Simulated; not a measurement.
Values are calculated unless marked as measured or tabulated.
Effect of the nuclear size on the lawrencium ion Lr67+, [Kr]. Level of theory: Dirac Kohn-Sham, BLYP, spin-unpolarised, spherical densities, finite nucleus; Fermi nuclear charge, rms radius 5.95 fm (a radial shooting solver on a logarithmic mesh with Libxc functionals). The rms radius is varied about that value; shifts are against it.

| rms radius (fm) | total energy shift (eV) | density at nucleus (e/bohr^3) | 1s1/2 shift (meV) | 2s1/2 shift (meV) | 3p1/2 shift (meV) | 4s1/2 shift (meV) | 4p1/2 shift (meV) | 4p3/2 shift (meV) | 5s1/2 (empty) shift (meV) |
|---|---|---|---|---|---|---|---|---|---|
| 4.9713 | -333 | 1.8e+07 | -124000 | -23700 | -750 | -2010 | -265 | 84.7 | -890 |
| 5.3578 | -203 | 1.702e+07 | -75300 | -14400 | -458 | -1220 | -162 | 51.6 | -542 |
| 5.9465 | 0 | 1.575e+07 | 0.000 | 0.000 | 0.000 | 0.000 | 0.000 | 0.000 | 0.000 |
| 6.4579 | 180 | 1.481e+07 | 67000 | 12800 | 409 | 1090 | 144 | -45.9 | 482 |
| 7.1239 | 421 | 1.376e+07 | 156000 | 29900 | 958 | 2530 | 338 | -107 | 1120 |

Slopes of the eigenvalues against <r^2> in GHz/fm^2, as finite differences over the two radii next to the reference (eigenvalue slopes, not the field-shift constants of lines): 1s1/2 2650000, 2s1/2 506000, 3p1/2 16100, 4s1/2 42900, 4p1/2 5690, 4p3/2 -1810, 5s1/2 (empty) 19100.

Run times: 5 timed runs behind this took 0.14 to 0.15 s of wall time each (median 0.15 s), on one thread (processor not recorded).
